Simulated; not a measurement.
Reactions of ClH$_{3}$InN (`[NH2][InH][Cl]`).

Computed with an electronic-structure code on PBE0-D4/def2-TZVP structures; ΔE is electronic, products minus reactants. CBS: MP2 limit from def2 TZ/QZ plus the TZ coupled-cluster correction, frozen cores. This one scheme is used for every species, atoms too. DFT in def2-TZVPP. No spin–orbit coupling; open shells (•) take unrestricted orbitals. Spin–orbit coupling would lower the free atoms: a little for Cl; strongly for In. def2 core potentials past Kr. Bonds to Br, In are less sure, by a few kJ/mol each and by 10 to 20 or more in all where they break to atoms, as the def2 sets lack core-valence functions. Scalar relativity is left out up to krypton. Each species was taken in one conformer, which may not be the lowest.

| reaction | revPBE-D4 (kJ/mol) | r2SCAN-D4 (kJ/mol) | CCSD(T)/CBS(def2) (kJ/mol) |
| --- | --- | --- | --- |
| `[NH2][InH][Cl]` + H₂O → `[OH][InH][Cl]` + NH₃ | -24 | -24 | -17 |
| `[NH2][InH][Cl]` + H₂ → `[NH2][InH2]` + HCl | 105 | 110 | 110 |
| `[NH2][InH][Cl]` + HBr → `[NH2][InH][Br]` + HCl | -16 | -17 | -19 |
| `[NH2][InH][Cl]` + H₂O → `[NH2][InH][OH]` + HCl | 91 | 96 | 95 |
| `[NH2][InH][Cl]` + CH₃OH → `C[O][InH][Cl]` + NH₃ | -20 | -19 | -17 |
| `[NH2][InH][Cl]` + H–F → `[F][InH][Cl]` + NH₃ | -51 | -54 | -41 |
| `[NH2][InH][Cl]` → Cl• + 3 H• + In• + N• | 1584 | 1614 | 1635 |

Largest T1 diagnostic: 0.016, for `[NH2][InH][OH]`.

Wall times of runs on species here (2 to 8 atoms): revPBE-D4/def2-TZVPP single point (14 runs), 0.1 to 3 s each; PBE0-D4/def2-TZVP vibrational analysis (14 runs), 0.15 s to 2.7 min each. They ran on 2 to 4 threads of AMD EPYC 7R13 (where recorded). Some hosts were shared with other jobs. The program was a development build.
